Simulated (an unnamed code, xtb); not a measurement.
One start relaxed at several levels (xtb for GFN2-xTB, else the unnamed code in def2-TZVP; the unnamed code runs restricted): C2H12Si3 (intended: SMILES C[SiH2]C([SiH3])[SiH3]), all coordinates scaled by 0.85.

```xyz
17

C      0.7181     1.0917    -1.6930
Si    -0.3259     0.9235    -0.5088
C     -0.2635    -0.5525     0.0784
Si    -1.4283    -0.7461     1.1394
Si     1.1376    -0.8021     0.7846
H      0.5529     0.4380    -2.3519
H      0.6255     1.9503    -2.0715
H      1.5943     0.9901    -1.3607
H     -1.4738     1.1381    -0.9541
H     -0.0748     1.7503     0.3945
H     -0.3764    -1.1731    -0.6223
H     -2.5326    -0.5599     0.5843
H     -1.3864    -1.9085     1.5968
H     -1.2875     0.0742     2.0723
H      1.1544    -1.9491     1.2808
H      2.0569    -0.7095    -0.0567
H      1.3094     0.0445     1.6881
```
Charge 0, spin multiplicity 1.

Bonds are judged by distance (1.2 times the sum of covalent radii, 1.32 for bridging hydrogen, 1.5 where pieces are held stiffly; atoms across a flat four-ring of two O, N, S or halogen bridges, and doubly bridged s-block atoms, are not joined).

| level | first stationary point | lowering from it (kcal/mol) | final structure | point group | C–Si bonds (Å) | C–H bonds (Å) | Si–H bonds (Å) | lowest mode (cm⁻¹) | rough cost (core-s, shared machine) |
|---|---|---|---|---|---|---|---|---|---|
| GFN2-xTB | minimum | 0.0 | same bonds | C1 | 1.898 to 1.906 | 1.086 to 1.095 | 1.464 to 1.472 | 41 | - |
| PBE | minimum | 0.0 | same bonds | C1 | 1.881 to 1.893 | 1.099 to 1.105 | 1.496 to 1.501 | 50 | 800 |
| PBE0 | minimum | 0.0 | same bonds | C1 | 1.870 to 1.880 | 1.092 to 1.098 | 1.487 to 1.492 | 52 | 1000 |

PBE: Another start of this set ends 4.01 kcal/mol lower at this level (C[SiH2][Si@H](C)[SiH3]; C1).
PBE0: Another start of this set ends 1.91 kcal/mol lower at this level (C[SiH2][Si@H](C)[SiH3]; C1).
